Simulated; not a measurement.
Results at the PBE0-D4/def2-TZVP geometry: LUMO energy (B3LYP/def2-TZVPP) -2.38 eV; HOMO energy (PBE0/def2-TZVPP) -7.60 eV; size of the dipole moment (ωB97M-V/def2-TZVPP) 0.34 D.

(1) Which molecule gave them?
A. `[Cl][GaH][Cl]`
B. `[GaH2][GeH3]`
C. `C=[CH][Ga]([F])[F]`
D. `[SH][Ga]([Cl])[Cl]`

Answers

(1) B. The others give `[Cl][GaH][Cl]`: -1.99, -9.16, 1.72; `[SH][Ga]([Cl])[Cl]`: -1.88, -8.36, 1.38; `C=[CH][Ga]([F])[F]`: -1.99, -8.95, 3.64.

B3LYP here is the variant with VWN-RPA as its local correlation; programs differ in this.

Wall times of runs on species here: PBE0-D4/def2-TZVP vibrational analysis (4 runs), 24 s to 2.1 min each. They ran on 2 to 4 threads of Intel Xeon 6975P-C (where recorded). Some shared hosts; development build.
